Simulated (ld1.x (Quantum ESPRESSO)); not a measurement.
## Building the TM potential for lead (PBE, scalar-relativistic).

ld1.x (Quantum ESPRESSO) 7.5 input, shortened:

```
&input
   title='Pb', zed=82., rel=1, dft='PBE', iswitch=3,
   config='[Xe] 4f14 5d10 6s2 6p0'
 /
 &inputp
   pseudotype=2, tm=.true., lloc=0,
   nlcc=.true.
 /
4
6P  2  1   0.00   0.00  2.30  2.30  0.0
5D  3  2  10.00   0.00  1.90  1.90  0.0
4F  4  3  14.00   0.00  0.90  0.90  0.0
6S  1  0   2.00   0.00  2.05  2.05  0.0
 &test
   configts(1)='4f14 5d10 6s2 6p0'
 /
```

All-electron outer shells of the reference configuration (PBE, scalar-relativistic, ld1.x):

```tsv
shell	level (eV)	outermost node (bohr)	outermost maximum (bohr)
5s	-160.93	0.45	0.79
4f	-149.69	–	0.35
5p	-102.61	0.49	0.88
5d	-37.85	0.52	1.07
6s	-27.44	1.01	1.93
6p	-17.17	1.18	2.41
```

(1) Does the generator finish with these settings?

## Answers

(1) No. ld1.x (Quantum ESPRESSO) 7.5 stopped with "run_pseudo: Errors in PS-KS equation": the pseudo-atom solver did not find the valence states with the expected number of nodes, which is the usual sign of a ghost state. Before that it printed "Warning: n=4, l=3 expected 0 nodes, found 1".

The run behind this lasted 0.42 s of wall time on one thread (processor not recorded).
